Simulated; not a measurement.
Species: [Ag(C2H4)(CN)] (charge 0, multiplicity 1).

Question: Give a relaxed geometry from r2SCAN-D4/def2-SVP.

Answer: This is not unique; one that fits is the end point of this relaxation (other conformers can exist).
Cartesian coordinates (Å) in one orientation:
```xyz
9

Ag    -0.031     0.041     0.052
C      0.930    -1.694    -1.059
C      0.864    -0.641    -1.924
H      1.831    -1.890    -0.467
H      0.147    -2.461    -1.033
H      0.025    -0.527    -2.620
H      1.709     0.044    -2.054
C     -0.895     1.165     1.488
N     -1.396     1.817     2.321
```
